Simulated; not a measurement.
Cm+, 95 electrons, occupied as [Rn] 5f7 7s2.

Calculated with a radial shooting solver on a logarithmic mesh with Libxc functionals: scalar-relativistic Kohn-Sham, LDA (Slater exchange, Perdew-Wang correlation), spin-unpolarised, spherical densities, finite nucleus; Fermi nuclear charge, rms radius 5.8153 fm.

Energy parts (eV):
| part | energy |
|---|---|
| total | -848556.34 |
| kinetic | 1015032.06 |
| electron-nucleus | -2163129.13 |
| Hartree | 312993.90 |
| exchange-correlation | -13453.18 |

Orbitals (lengths in bohr, moments of r in powers of bohr; r(max) is where P^2 peaks):
| orbital | occ. | eigenvalue (eV) | <1/r> | <r^2> | r(max) | <r> |
|---|---|---|---|---|---|---|
| 1s | 2 | -128616.8 | 132.5 | 0.0002320 | 0.007518 | 0.01281 |
| 2s | 2 | -24461.26 | 31.27 | 0.003445 | 0.04522 | 0.05374 |
| 2p | 6 | -20029.57 | 25.51 | 0.003150 | 0.03910 | 0.05066 |
| 3s | 2 | -6269.509 | 11.48 | 0.02208 | 0.1283 | 0.1388 |
| 3p | 6 | -5051.349 | 9.876 | 0.02406 | 0.1321 | 0.1439 |
| 3d | 10 | -4058.335 | 9.117 | 0.02010 | 0.1082 | 0.1312 |
| 4s | 2 | -1644.760 | 5.028 | 0.1009 | 0.2850 | 0.2991 |
| 4p | 6 | -1247.275 | 4.374 | 0.1191 | 0.3067 | 0.3240 |
| 4d | 10 | -869.9704 | 3.951 | 0.1292 | 0.3093 | 0.3353 |
| 4f | 14 | -478.5805 | 3.613 | 0.1250 | 0.2660 | 0.3275 |
| 5s | 2 | -381.4344 | 2.307 | 0.4200 | 0.5849 | 0.6130 |
| 5p | 6 | -255.3189 | 1.977 | 0.5376 | 0.6520 | 0.6921 |
| 5d | 10 | -128.9320 | 1.653 | 0.7348 | 0.7313 | 0.8045 |
| 5f | 7 | -14.7910 | 1.096 | 1.821 | 0.9183 | 1.219 |
| 6s | 2 | -64.0319 | 0.9866 | 2.013 | 1.231 | 1.342 |
| 6p | 6 | -33.9128 | 0.7742 | 3.144 | 1.480 | 1.671 |
| 7s | 2 | -10.7604 | 0.3627 | 13.30 | 3.054 | 3.449 |

The highest occupied level is 7s at -10.760 eV. For comparison, the ionisation energy in NIST's Atomic Spectra Database is 12.4 eV (semi-empirical). In exact Kohn-Sham theory the highest level is minus the ionisation energy, but local and semilocal functionals leave it too shallow, through self-interaction and a potential that decays too fast; potentials with the right tail come closer. Summed over all electrons, <r^2> = 78.03 bohr^2, which gives a Langevin (diamagnetic) susceptibility term of -61.8 x 10^-6 cm^3/mol. The electron density at the nucleus is 9.607e+06 e/bohr^3 (large components only).

Beside tabulated values, note that spin-unpolarised runs miss the spin-polarisation part of the exchange energy of open shells, and scalar-relativistic runs lack spin-orbit coupling.

Timing: the run behind this needed 0.13 s on one thread (processor not recorded).
